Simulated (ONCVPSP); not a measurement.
PBE ONCV dataset for bismuth (Bi), scalar-relativistic all-electron reference.

```json
{"Element": "bismuth (Bi)", "Generator": "ONCVPSP 4.0.1", "Type": "optimised norm-conserving Vanderbilt (ONCV)", "Functional": "PBE", "Relativity": "scalar-relativistic", "Frozen core": "[Xe] 4f14 5d10", "Valence charge": "5", "Reference configuration": "6s2 6p2.5 (charge +0.5)", "Partial waves": "6s: rc 1.50 bohr, ncon 5, nbas 9, qcut 4.1 1/bohr, 2 projectors, debl 2.3 Ha; 6p: rc 2.30 bohr, ncon 4, nbas 8, qcut 3.4 1/bohr, 2 projectors, debl 2.1 Ha", "Local potential": "polynomial inside 1.00 bohr (lpopt 3, dvloc0 0 Ha)", "Core correction": "none"}
```

All-electron outer shells of the reference configuration (PBE, scalar-relativistic, ld1.x):

```tsv
shell	level (eV)	outermost node (bohr)	outermost maximum (bohr)
5p	-99.74	0.48	0.86
5d	-30.95	0.51	1.03
6s	-18.15	0.98	1.86
6p	-7.87	1.14	2.41
```

Problem. Does the generator finish with these settings?

Solution. No. ONCVPSP 4.0.1 stopped with "optimize: ERROR ps0norm > uunorm, code will stop": the continuity conditions at rc already need more norm inside rc than the all-electron wave has, so norm conservation cannot be met. It happened in the s channel.

The ONCVPSP run behind this lasted 0.36 s of wall time on one thread (processor not recorded).
